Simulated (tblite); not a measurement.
Computed values, GFN2-xTB/tblite, gas phase, harmonic and unscaled. Errors from tens to a few hundred cm⁻¹ against measured bands are possible. Modes of hydrogen on silicon can be 10 to 20 % off. One conformer each. Open shells enter through the occupations alone, without spin polarisation, and single modes of such species can be off by tens of per cent. Thermal functions are those of the rigid rotor and harmonic oscillator, without mixing of conformers.

Question: Order these by their ideal-gas entropy at 500 K and 1 bar, highest first (cal/(mol K)).
A. `C1=C[C@H](n2cccc2)[SiH2][SiH2]1`
B. `F[C@@H]([SiH3])[C@H]1[SiH2][SiH2]S[SiH2]1`
C. `Cc1c(F)cnn1[SiH2]N`
D. `CO[Si](F)/C=C\CO` [radical]
E. `COCc1n[c]no1` [radical]
F. `C1[SiH2][SiH2][SiH2][SiH2]1`

Answer: B (148.4), A (133.3), D (125.8), C (124.9), F (119.2), E (105.6).

| SMILES | atoms | mass (u) | symmetry number | modes under 300 cm⁻¹ | ZPE (kcal/mol) | S translation (cal/(mol K)) | S rotation | S vibration | S spin | S | Cp |
| --- | --- | --- | --- | --- | --- | --- | --- | --- | --- | --- | --- |
| F[C@@H]([SiH3])[C@H]1[SiH2][SiH2]S[SiH2]1 | 19 | 197.96 | 1 | 10 | 70.4 | 44.3 | 32.7 | 71.3 | 0.0 | 148.4 | 70.7 |
| C1=C[C@H](n2cccc2)[SiH2][SiH2]1 | 21 | 165.04 | 1 | 6 | 95.8 | 43.8 | 31.9 | 57.6 | 0.0 | 133.3 | 68.1 |
| CO[Si](F)/C=C\CO | 16 | 135.03 | 1 | 8 | 73.6 | 43.2 | 30.6 | 50.7 | 1.4 | 125.8 | 51.3 |
| Cc1c(F)cnn1[SiH2]N | 17 | 145.05 | 1 | 8 | 75.5 | 43.4 | 31.0 | 50.5 | 0.0 | 124.9 | 56.3 |
| C1[SiH2][SiH2][SiH2][SiH2]1 | 15 | 133.99 | 1 | 4 | 57.6 | 43.2 | 30.3 | 45.8 | 0.0 | 119.2 | 54.1 |
| COCc1n[c]no1 | 13 | 113.04 | 1 | 5 | 57.5 | 42.7 | 29.4 | 32.1 | 1.4 | 105.6 | 40.3 |

Entropies and Cp are for 500 K and 1 bar.

Timing: 6 timed runs behind this (GFN2-xTB harmonic vibrations; inputs of 13 to 21 atoms) took 0.34 to 1.1 s of wall time each (median 1 s), on one thread of various Arm Neoverse processors. The hosts were shared, so the times are rough.
